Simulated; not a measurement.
All-electron atom: Lr4+ in [Rn] 5f13. All-electron calculation, Dirac Kohn-Sham, BLYP, spin-unpolarised, spherical densities, point nucleus; open shells fill j = l - 1/2 first. Program: a radial shooting solver on a logarithmic mesh with Libxc functionals.

Spin-orbit splittings of the eigenvalues, e(l+1/2) - e(l-1/2), with zeta = 2 splitting/(2l+1) and mean radii in bohr:

2p: occ. 6; splitting (eV) 6848; zeta (eV) 4565; <r> j=l-1/2 0.03730; <r> j=l+1/2 0.04918
3p: occ. 6; splitting (eV) 1624; zeta (eV) 1083; <r> j=l-1/2 0.1149; <r> j=l+1/2 0.1361
3d: occ. 10; splitting (eV) 303.5; zeta (eV) 121.4; <r> j=l-1/2 0.1165; <r> j=l+1/2 0.1225
4p: occ. 6; splitting (eV) 446.8; zeta (eV) 297.9; <r> j=l-1/2 0.2619; <r> j=l+1/2 0.3018
4d: occ. 10; splitting (eV) 77.59; zeta (eV) 31.04; <r> j=l-1/2 0.2947; <r> j=l+1/2 0.3059
4f: occ. 14; splitting (eV) 21.93; zeta (eV) 6.266; <r> j=l-1/2 0.2873; <r> j=l+1/2 0.2926
5p: occ. 6; splitting (eV) 119.0; zeta (eV) 79.32; <r> j=l-1/2 0.5495; <r> j=l+1/2 0.6324
5d: occ. 10; splitting (eV) 17.41; zeta (eV) 6.962; <r> j=l-1/2 0.6854; <r> j=l+1/2 0.7130
5f: occ. 13; splitting (eV) 2.794; zeta (eV) 0.7982; <r> j=l-1/2 0.9421; <r> j=l+1/2 0.9691
6p: occ. 6; splitting (eV) 20.00; zeta (eV) 13.33; <r> j=l-1/2 1.271; <r> j=l+1/2 1.514

The run behind this took 0.37 s of wall time on one thread (processor not recorded).
